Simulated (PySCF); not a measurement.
Vertical excitations of a molecule C2H5FO2Si from TDDFT-LC-ωPBE/def2-SVPD (PySCF), as energy in eV (oscillator strength): 7.55 (0.004), 8.25 (0.025), 8.73 (0.038), 8.94 (0.001), 9.10 (0.044), 9.16 (0.001), 9.25 (0.119). Lowest triplet (TDA): 6.92 eV. Geometry optimised at PBE0-D3(BJ)/def2-SVP. One conformer was computed; it need not be the lowest.

### Question
Identify the compound among the candidates.
A) FC1([SiH3])OCO1
B) CO[Si@@H](F)C=O
C) F[SiH2]C1OCO1
D) C[Si]1(F)OCO1

### Answer
A, FC1([SiH3])OCO1
